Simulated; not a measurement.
Mt, 109 electrons, occupied as [Rn] 5f12.5 6d9 7s1 7p0.5 (fractional occupations, a model configuration).

Method: scalar-relativistic Kohn-Sham, SCAN, spin-polarised, spherical densities, finite nucleus; open shells are filled with parallel spins first (spin-orbit coupling, left out, can overturn this in heavy ions); meta-GGA in the generalised Kohn-Sham scheme; Fermi nuclear charge, rms radius 6.02 fm (estimated from 0.836 A^(1/3) + 0.57 fm); computed with a radial shooting solver on a logarithmic mesh with Libxc functionals.

Energy parts (eV):
total: -1186228.29
kinetic: 1534463.88
electron-nucleus: -3128445.94
Hartree: 425387.13
exchange-correlation: -17633.37

Orbitals (lengths in bohr, moments of r in powers of bohr):
orbital,occ.,eigenvalue (eV),<r>
1s up,1,-178654.6,0.01033
1s down,1,-178654.5,0.01033
2s up,1,-35935.66,0.04333
2s down,1,-35935.59,0.04333
2p up,3,-27520.36,0.04306
2p down,3,-27520.29,0.04306
3s up,1,-9581.407,0.1128
3s down,1,-9581.113,0.1128
3p up,3,-7321.432,0.1216
3p down,3,-7321.067,0.1216
3d up,5,-5863.133,0.1120
3d down,5,-5862.763,0.1120
4s up,1,-2707.906,0.2409
4s down,1,-2707.608,0.2409
4p up,3,-1974.431,0.2680
4p down,3,-1974.189,0.2680
4d up,5,-1416.584,0.2769
4d down,5,-1416.277,0.2769
4f up,7,-888.2795,0.2640
4f down,7,-887.8038,0.2639
5s up,1,-688.3279,0.4791
5s down,1,-686.7900,0.4788
5p up,3,-447.1761,0.5492
5p down,3,-445.3350,0.5491
5d up,5,-245.7333,0.6205
5d down,5,-243.9604,0.6210
5f up,7,-60.2096,0.7582
5f down,5.5,-58.6869,0.7598
6s up,1,-118.0432,0.9907
6s down,1,-117.5947,0.9908
6p up,3,-55.2563,1.238
6p down,3,-54.6265,1.238
6d up,5,-8.3299,1.881
6d down,4,-7.3142,1.863
7s up,1,-9.6136,2.644
7p up,0.5,-1.8400,4.316

The highest occupied level is 7p up at -1.840 eV. The spin density at the nucleus is 1098 e/bohr^3 (1s 3, 2s -5, 3s -18, 4s 31, 5s -101, 6s 26, 7s 1163). The density falls to 0.001 e/bohr^3 at r = 4.56 bohr. The electron density at the nucleus is 3.073e+07 e/bohr^3 (large components only).

Empty levels of this run are not shown, since the potential may be unsettled where no density lies.

Cost: the run behind this needed 0.33 s of wall time on one thread (processor not recorded).
